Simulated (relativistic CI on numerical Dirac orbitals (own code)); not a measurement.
Method of calculation: Dirac-Coulomb-Breit CI, separate exchange-only KLI orbitals for each configuration, a model potential for QED, unscaled Slater integrals (own radial code, finite nucleus).

The strongest absorption lines from the ground level of an ion, among the configurations computed and to levels below about 90.9 eV (vacuum wavelength in Å, gf): 139.97 (0.41), 142.13 (0.81), 143.41 (1.7), 145.31 (1.6), 151.37 (1.4), 152.34 (0.95), 152.83 (0.29), 155.08 (0.64).

Problem. Which ion is it?
A. Fr XIII
B. Bi IX
C. Pa XVII
D. Ac XV

Solution. A. Fr XIII has 75 electrons and the ground level 5s2.5p6.5d7 4F_9/2; the strongest line goes to 5s2.5p6.5d6.6p 4D°_7/2. The pattern of lines fixes the number of electrons, and along that sequence the line energies rise steadily with the charge (about as its square where n changes within one kind of shell, about linearly where n is kept but much faster in heavy ions where fine structure, which grows about as Z⁴, sets the gap, and irregularly where shells cross), which fixes Z. Configurations outside the model, such as inner-shell arrays, can give stronger lines. At this charge energies of transitions that change n are usually good to better than 1 %, and those within a shell (Δn = 0) to a few per cent. Terms inside the open d or f shell come out 10 to 20 % too wide with unscaled integrals. Levels and lines within the n = 5 or 6 shells can be off by up to 10 % or somewhat more, and those that change n by about 2 %, since core polarisation is missing.

LS names give the leading component of a level, which can be under half, so a name can repeat, a term be missing and a line seem to break the LS rules.

Timing: the run behind this took 2.3 s (wall time) on one thread (processor not recorded).
